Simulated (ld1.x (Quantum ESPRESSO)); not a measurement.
**Building the PAW potential for copper (PBE, scalar-relativistic).**

Input for ld1.x (Quantum ESPRESSO) 7.5:

```
&input
   title='Cu', zed=29., rel=1, dft='PBE', iswitch=3,
   config='[Ar] 3d9.5 4s0 4p0',
   nld=3, rlderiv=2.45, eminld=-4.0, emaxld=5.0, deld=0.02
 /
 &inputp
   pseudotype=3, lpaw=.true., tm=.true., lloc=-1, rcloc=2.10,
   nlcc=.false.,
   which_augfun='BESSEL', rmatch_augfun=0.55,
   file_pseudopw='Cu.UPF', file_wfcaegen='ae.wfc', file_wfcncgen='nc.wfc', file_beta='beta', file_chi='chi', file_wfcusgen='us.wfc'
 /
6
4S  1  0   0.00   0.00  1.95  2.20  0.0
4S  1  0   0.00   0.40  1.95  2.20  0.0
4P  2  1   0.00   0.00  1.85  2.25  0.0
4P  2  1   0.00  -0.20  1.85  2.25  0.0
3D  3  2   9.50   0.00  0.55  0.75  0.0
3D  3  2   0.00   0.45  0.55  0.75  0.0
 &test
   configts(1)='3d9.5 4s0 4p0'
 /
```

Command:

```bash
ld1.x < Cu.in > Cu.out
```

The program printed (shortened: banner, matrices, multipoles, cross overlaps and the repeated all-electron block are left out):

```
Program LD1 v.7.5
     --------------------------- All-electron run ----------------------------

     Cu
     scalar relativistic calculation

     atomic number is 29.00
     dft =PBE   lsd =0 sic =0 latt =0  beta=0.20 tr2=1.0E-14
     Exchange-correlation= PBE
                           (   1   4   3   4   0   0   0)
     mesh =1199 r(mesh) = 100.25372 a.u. xmin = -7.00 dx = 0.01250
     1 Ry =  13.60569312 eV, c = 137.03599908

     n l     nl                  e(Ry)          e(Ha)          e(eV)
     1 0     1S 1( 2.00)      -651.7694      -325.8847     -8867.7748
     2 0     2S 1( 2.00)       -79.3017       -39.6509     -1078.9553
     2 1     2P 1( 6.00)       -68.6083       -34.3041      -933.4632
     3 0     3S 1( 2.00)        -9.6512        -4.8256      -131.3113
     3 1     3P 1( 6.00)        -6.5212        -3.2606       -88.7251
     3 2     3D 1( 9.50)        -1.5566        -0.7783       -21.1793
     4 0     4S 1( 0.00)        -1.2405        -0.6203       -16.8782
     4 1     4P 1( 0.00)        -0.7851        -0.3925       -10.6814

     final scf error:  2.0E-15 reached in  26 iterations

     Etot =   -3308.465613 Ry,   -1654.232806 Ha,  -45013.967838 eV

     Ekin =    3357.739358 Ry,    1678.869679 Ha,   45684.371298 eV
     Encl =   -7933.551707 Ry,   -3966.775853 Ha, -107941.469899 eV
     Eh   =    1401.647232 Ry,     700.823616 Ha,   19070.382102 eV
     Exc  =    -134.300496 Ry,     -67.150248 Ha,   -1827.251339 eV

     normalization and overlap integrals

     s(1S/1S) =  1.000000  <r> =   0.0521  <r2> =    0.0037  r(max) =   0.0341
     s(2S/2S) =  1.000000  <r> =   0.2352  <r2> =    0.0653  r(max) =   0.1960
     s(2P/2P) =  1.000000  <r> =   0.2064  <r2> =    0.0523  r(max) =   0.1585
     s(3S/3S) =  1.000000  <r> =   0.7116  <r2> =    0.5855  r(max) =   0.6112
     s(3P/3P) =  1.000000  <r> =   0.7482  <r2> =    0.6620  r(max) =   0.6189
     s(3D/3D) =  1.000000  <r> =   0.9640  <r2> =    1.2463  r(max) =   0.6036
     s(4S/4S) =  1.000000  <r> =   2.4215  <r2> =    6.7071  r(max) =   2.0293
     s(4P/4P) =  1.000000  <r> =   3.0390  <r2> =   10.6199  r(max) =   2.5414

     ------------------------ End of All-electron run ------------------------

     --------------------- Generating PAW atomic setup --------------------

      Generating local potential from pseudized AE potential:
      Matching radius rcloc =   2.1000

      Local pseudo, rcloc= 2.081 Estimated cut-off energy=     5.32 Ry

      Computing core charge for PAW:

       r > 0.36 : true rho core
       r < 0.36 : rho core = a sin(br)/r    a=  46.84  b=   6.61

      Integrated core pseudo-charge :  10.71
      Wfc-us  4S rcutus= 2.187  Estimated cut-off energy=     9.50 Ry
      Wfc-us  4S rcutus= 2.187  Estimated cut-off energy=    13.14 Ry
      Wfc-us  4P rcutus= 2.243  Estimated cut-off energy=    14.54 Ry
      Wfc-us  4P rcutus= 2.243  Estimated cut-off energy=    15.42 Ry
      Wfc-us  3D rcutus= 0.747  Estimated cut-off energy=   201.60 Ry
      Wfc-us  3D rcutus= 0.747  Estimated cut-off energy=   207.85 Ry

     Required augmentation: BESSEL   radius:    0.550000
     Suggested rho cutoff for augmentation: 324.60 Ry

     Estimated PAW energy = -211.650178 Ryd

     ------------------- End of pseudopotential generation -------------------

     Computing logarithmic derivative in   2.46323
     Computing logarithmic derivative in   2.46323
     Computing the partial wave expansion
     R is outside the sphere for l=    0 j= 0.00
     R is outside the sphere for l=    0 j= 0.00
     R is outside the sphere for l=    1 j= 0.00
     R is outside the sphere for l=    1 j= 0.00
     R is outside the sphere for l=    2 j= 0.00
     R is outside the sphere for l=    2 j= 0.00

     ---------------------- Testing the pseudopotential ----------------------

     Cu
     scalar relativistic calculation

     atomic number is 29.00   valence charge is 11.00
     dft = SLA  PW   PBX  PBC   lsd =0 sic =0 latt =0  beta=0.20 tr2=1.0E-14
     mesh =1199 r(mesh) = 100.25372 xmin = -7.00 dx = 0.01250

     n l     nl             e AE (Ry)        e PS (Ry)    De AE-PS (Ry)
     3 2     3D   1( 9.50)       -1.55665       -1.55670        0.00005
     1 0     4S   1( 0.00)       -1.24053       -1.24058        0.00006
     2 1     4P   1( 0.00)       -0.78507       -0.78513        0.00006

     eps = 1.6E-16  iter =  6

     Etot =   -3308.465613 Ry,   -1654.232806 Ha,  -45013.967838 eV
     Etotps =  -211.650219 Ry,    -105.825110 Ha,   -2879.647935 eV

     Ekin =     185.984583 Ry,      92.992292 Ha,    2530.449166 eV
     Encl =    -351.549819 Ry,    -175.774910 Ha,   -4783.078957 eV
     Ehrt =      88.215220 Ry,      44.107610 Ha,    1200.229211 eV
     Ecxc =    -134.300204 Ry,     -67.150102 Ha,   -1827.247356 eV

     ---------------------- End of pseudopotential test ----------------------
```

Generation and configuration tests took about 3.5 s on one core of a shared server CPU.

Transferability test of the new file with ld1.x, input:

```
&input
   title='Cu', zed=29., rel=1, dft='PBE', iswitch=2,
   config='[Ar] 3d9.5 4s0 4p0'
 /
 &test
   file_pseudo='Cu.UPF', nconf=8,
   configts(1)='3d9.5 4s0 4p0',
   configts(2)='3d10 4s1 4p0',
   configts(3)='3d10 4s0 4p0',
   configts(4)='3d9 4s0 4p0',
   configts(5)='3d9 4s1 4p0',
   configts(6)='3d7 4s0 4p0',
   configts(7)='3d10 4s0.5 4p0',
   configts(8)='3d9 4s2 4p0'
 /
```

```bash
ld1.x < Cu.test.in > Cu.test.out
```

Pseudopotential blocks of its output, shortened (energy terms left out; the distinct warnings before each block abridged to one line each):

```
     ---------------------- Testing the pseudopotential ----------------------

     n l     nl             e AE (Ry)        e PS (Ry)    De AE-PS (Ry)
     3 2     3D   1( 9.50)       -1.55665       -1.55670        0.00005
     1 0     4S   1( 0.00)       -1.24053       -1.24058        0.00006
     2 1     4P   1( 0.00)       -0.78507       -0.78513        0.00006

     eps = 1.7E-16  iter =  6

     Etot =   -3308.465613 Ry,   -1654.232806 Ha,  -45013.967838 eV
     Etotps =  -211.650219 Ry,    -105.825110 Ha,   -2879.647935 eV

     ---------------------- End of pseudopotential test ----------------------

          ---------------------- Testing the pseudopotential ----------------------

     n l     nl             e AE (Ry)        e PS (Ry)    De AE-PS (Ry)
     3 2     3D   1(10.00)       -0.37027       -0.36931       -0.00095
     1 0     4S   1( 1.00)       -0.33878       -0.34067        0.00189
     2 1     4P   1( 0.00)       -0.05121       -0.05182        0.00061

     eps = 4.8E-15  iter = 11

     Etot =   -3309.701531 Ry,   -1654.850765 Ha,  -45030.783357 eV
     Etotps =  -212.886992 Ry,    -106.443496 Ha,   -2896.475090 eV
     dEtot_ae =      -1.235918 Ry
     dEtot_ps =      -1.236773 Ry,   Delta E=       0.000855 Ry

     ---------------------- End of pseudopotential test ----------------------

          ---------------------- Testing the pseudopotential ----------------------

     n l     nl             e AE (Ry)        e PS (Ry)    De AE-PS (Ry)
     3 2     3D   1(10.00)       -1.00387       -1.00067       -0.00321
     1 0     4S   1( 0.00)       -0.87409       -0.87536        0.00128
     2 1     4P   1( 0.00)       -0.48142       -0.48241        0.00099

     eps = 3.1E-15  iter =  9

     Etot =   -3309.102669 Ry,   -1654.551334 Ha,  -45022.635421 eV
     Etotps =  -212.286270 Ry,    -106.143135 Ha,   -2888.301847 eV
     dEtot_ae =      -0.637056 Ry
     dEtot_ps =      -0.636051 Ry,   Delta E=      -0.001005 Ry

     ---------------------- End of pseudopotential test ----------------------

          ---------------------- Testing the pseudopotential ----------------------

     n l     nl             e AE (Ry)        e PS (Ry)    De AE-PS (Ry)
     3 2     3D   1( 9.00)       -2.17762       -2.18803        0.01041  !
     1 0     4S   1( 0.00)       -1.64243       -1.64301        0.00058
     2 1     4P   1( 0.00)       -1.12816       -1.12835        0.00019

     eps = 2.9E-17  iter =  9

     Etot =   -3307.534761 Ry,   -1653.767381 Ha,  -45001.302955 eV
     Etotps =  -210.717020 Ry,    -105.358510 Ha,   -2866.951107 eV
     dEtot_ae =       0.930852 Ry
     dEtot_ps =       0.933200 Ry,   Delta E=      -0.002348 Ry

     ---------------------- End of pseudopotential test ----------------------

          ---------------------- Testing the pseudopotential ----------------------

     n l     nl             e AE (Ry)        e PS (Ry)    De AE-PS (Ry)
     3 2     3D   1( 9.00)       -1.38593       -1.39312        0.00719  !
     1 0     4S   1( 1.00)       -0.99920       -1.00122        0.00202
     2 1     4P   1( 0.00)       -0.56486       -0.56583        0.00097

     eps = 2.8E-15  iter = 11

     Etot =   -3308.850568 Ry,   -1654.425284 Ha,  -45019.205425 eV
     Etotps =  -212.034452 Ry,    -106.017226 Ha,   -2884.875680 eV
     dEtot_ae =      -0.384956 Ry
     dEtot_ps =      -0.384232 Ry,   Delta E=      -0.000723 Ry

     ---------------------- End of pseudopotential test ----------------------

          Warning: n=3, l=2 expected 0 nodes, found 1
     ---------------------- Testing the pseudopotential ----------------------

     n l     nl             e AE (Ry)        e PS (Ry)    De AE-PS (Ry)
     3 2     3D   1( 7.00)       -5.21378       -5.35281        0.13903  !
     1 0     4S   1( 0.00)       -3.53893       -3.59117        0.05224  !
     2 1     4P   1( 0.00)       -2.81949       -2.86305        0.04355  !

     eps = 3.9E-15  iter = 15

     Etot =   -3300.278327 Ry,   -1650.139164 Ha,  -44902.574139 eV
     Etotps =  -203.334948 Ry,    -101.667474 Ha,   -2766.512903 eV
     dEtot_ae =       8.187286 Ry
     dEtot_ps =       8.315272 Ry,   Delta E=      -0.127986 Ry

     ---------------------- End of pseudopotential test ----------------------

          ---------------------- Testing the pseudopotential ----------------------

     n l     nl             e AE (Ry)        e PS (Ry)    De AE-PS (Ry)
     3 2     3D   1(10.00)       -0.67108       -0.66932       -0.00177
     1 0     4S   1( 0.50)       -0.59517       -0.59708        0.00192
     2 1     4P   1( 0.00)       -0.25132       -0.25238        0.00106

     eps = 5.1E-15  iter = 13

     Etot =   -3309.469123 Ry,   -1654.734561 Ha,  -45027.621283 eV
     Etotps =  -212.653587 Ry,    -106.326793 Ha,   -2893.299441 eV
     dEtot_ae =      -1.003510 Ry
     dEtot_ps =      -1.003367 Ry,   Delta E=      -0.000143 Ry

     ---------------------- End of pseudopotential test ----------------------

          ---------------------- Testing the pseudopotential ----------------------

     n l     nl             e AE (Ry)        e PS (Ry)    De AE-PS (Ry)
     3 2     3D   1( 9.00)       -0.69958       -0.70422        0.00463
     1 0     4S   1( 2.00)       -0.42717       -0.42878        0.00161
     2 1     4P   1( 0.00)       -0.08609       -0.08611        0.00002

     eps = 5.4E-15  iter = 12

     Etot =   -3309.556741 Ry,   -1654.778371 Ha,  -45028.813395 eV
     Etotps =  -212.742619 Ry,    -106.371310 Ha,   -2894.510792 eV
     dEtot_ae =      -1.091128 Ry
     dEtot_ps =      -1.092400 Ry,   Delta E=       0.001271 Ry

     ---------------------- End of pseudopotential test ----------------------
```
